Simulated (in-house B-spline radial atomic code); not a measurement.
Ac⁶⁺. Computed with a B-spline radial atomic code. Model: all-electron spherical atom, spin shells full or empty, radial basis limit, no spin-orbit coupling, Breit or QED, empty-state partial waves extrapolated as (l+1/2)^-4, RPA, G0W0 and static COHSEX of the highest shell as one setting changes (uncorrelated shells keep exact exchange).

Without the two-electron picture change, core correlation of heavy ions comes too large.

Given: element Ac; charge 6; filled core Xe; hamiltonian one-electron scalar X2C; mean-field start PBE; highest l of empty states 9; nuclear rms radius 5.6697 fm; highest mean-field shell 6p up.

Shell: 4f 7 7, 5d 5 5, 6s 1 1, 6p 3 0 (electrons up and down).

```
lowest nl shells left uncorrelated  RPA correlation energy (hartree)  G0W0 level (eV)  G0W0 minus most complete (meV)  COHSEX level (eV)  linearised minus solved G0W0 (meV)
                                 0                           -7.6268          -84.446                               0            -86.713                               -27.6
                                 1                           -7.3524          -84.446                             0.3            -86.712                               -27.6
                                 2                           -7.1296          -84.446                             0.4            -86.713                               -27.6
                                 3                           -6.4877          -84.445                             1.1            -86.711                               -27.6
                                 4                                 ?                ?                               ?                  ?                                   ?
                                 5                           -5.6486          -84.449                            -3.4            -86.722                               -27.6
                                 6                           -4.5819          -84.441                             4.8            -86.702                               -27.5
                                 7                           -4.3937          -84.446                             0.4             -86.71                               -27.6
                                 8                           -3.8233          -84.474                           -27.6            -86.772                               -27.9
                                 9                           -2.8419          -84.447                            -1.1            -86.726                               -27.6
                                10                           -1.4279          -84.347                            98.6            -86.538                               -26.5
                                11                                 ?                ?                               ?                  ?                                   ?
                                12                          -0.88174          -84.337                           109.4            -86.524                                 -27
                                13                          -0.16132          -83.929                           516.8            -85.759                               -25.3
                                14                         -0.063347          -84.007                           439.2             -85.52                               -25.9
```

Task: What follows for lowest nl shells left uncorrelated = 4?

Result: RPA correlation energy -6.2839 hartree; G0W0 level -84.445 eV; G0W0 minus most complete 0.7 meV; COHSEX level -86.712 eV; linearised minus solved G0W0 -27.6 meV.

Task: What follows for lowest nl shells left uncorrelated = 11?

Result: RPA correlation energy -1.2938 hartree; G0W0 level -84.348 eV; G0W0 minus most complete 97.5 meV; COHSEX level -86.545 eV; linearised minus solved G0W0 -26.5 meV.

Run times: 15 timed runs behind this took 1.3 to 8.4 s of wall time each (median 5.1 s), on one thread of Arm Neoverse V1. The hosts were shared with other jobs, which can slow a run.
